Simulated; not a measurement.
`N=C(O)[SiH2][SeH]` + `OPO` → `OP(O)[SeH]` + `N=C(O)[SiH3]`  (ligand exchange at the Se–Si bond)

Program: an electronic-structure code. Geometries: PBE0-D4/def2-TZVP. ΔE: electronic, gas phase. CBS: MP2 limit from def2 TZ/QZ plus the TZ coupled-cluster correction, frozen cores. DFT in def2-TZVPP. B3LYP here is the variant with VWN-RPA as its local correlation; programs differ in this. For Se outer-core shells are correlated without core-valence functions, which leaves a few kJ/mol of doubt a bond. Scalar relativity is left out up to krypton. One conformer a species, not always the lowest.

`N=C(O)[SiH2][SeH]`:

Cartesian coordinates in Å:
```
N -0.135 1.105 -1.316
C 0.481 0.291 -0.572
O 1.795 0.294 -0.253
Si -0.518 -1.085 0.272
Se -1.011 -0.491 2.411
H 0.464 1.840 -1.702
H 2.230 1.053 -0.666
H -1.737 -1.306 -0.534
H 0.299 -2.316 0.394
H -1.868 0.616 1.966
```

`OPO`:

Cartesian coordinates in Å:
```
O 0.581 0.318 1.069
P -0.250 0.685 -0.305
O -0.973 -0.718 -0.716
H 0.095 0.608 1.845
H 0.920 0.577 -1.117
H -0.373 -1.469 -0.777
```

`OP(O)[SeH]`:

Z-matrix (Å, degrees):
```
P
O 1 1.627
Se 1 2.307 2 103.3
O 1 1.628 2 92.8 3 -102.7
H 2 0.962 1 110.5 3 -92.5
H 3 1.471 1 93.0 2 -46.8
H 4 0.963 1 110.9 2 169.6
```

`N=C(O)[SiH3]`:

Cartesian coordinates in Å:
```
N 1.668 0.402 -0.120
C 0.600 -0.275 -0.111
O 0.653 -1.602 -0.334
Si -1.171 0.350 0.187
H 1.496 1.385 0.061
H 1.588 -1.823 -0.475
H -1.073 1.811 0.430
H -2.007 0.083 -1.008
H -1.754 -0.331 1.369
```

Q: Is it downhill or uphill in electronic energy at CCSD(T)/CBS, and by how much? (Estimate.)

A: the program gave: Uphill: ΔE = +20.7 kJ/mol.

Q: What do these levels give: ωB97X-V, B2PLYP, PBE0, B3LYP, CCSD/def2-TZVPP, SCS-MP2/def2-QZVPP? (Best estimate.)

A: Computed: ωB97X-V 21.2, B2PLYP 17.5, PBE0 15.7, B3LYP 13.3, CCSD/def2-TZVPP 27.1, SCS-MP2/def2-QZVPP 23.7 kJ/mol.

Largest T1 diagnostic among the species: 0.014.

In def2-TZVPP, CCSD(T) changes the Hartree–Fock value by −6.0 kJ/mol (the triples alone add −3.0 kJ/mol) and MP2 changes it by −5.5 kJ/mol. From PBE to PBE0 (25 % exact exchange), in def2-TZVPP and without D4, ΔE moves by +7.6 kJ/mol.

Wall times of runs on species here (6 to 10 atoms): PBE0-D4/def2-TZVPP single point (4 runs), 1.1 to 4.3 s each on 2 to 4 threads; wB97X-V/def2-TZVPP single point (4 runs), 3 to 11 s each on 2 to 4 threads; MP2/def2-QZVPP single point (4 runs), 6 to 34 s each on 2 to 4 threads; CCSD(T)/def2-TZVPP single point (4 runs), 11 s to 4.8 min each on 2 to 4 threads; PBE0-D4/def2-TZVP relaxation (4 runs), 9 to 93 s each on 2 to 4 threads; PBE0-D4/def2-TZVP vibrational analysis (3 runs), 31 to 74 s each on 2 threads. They ran on various AMD EPYC, Arm Neoverse and Intel Xeon processors. The hosts were shared, so the times are rough. The program was a development build.
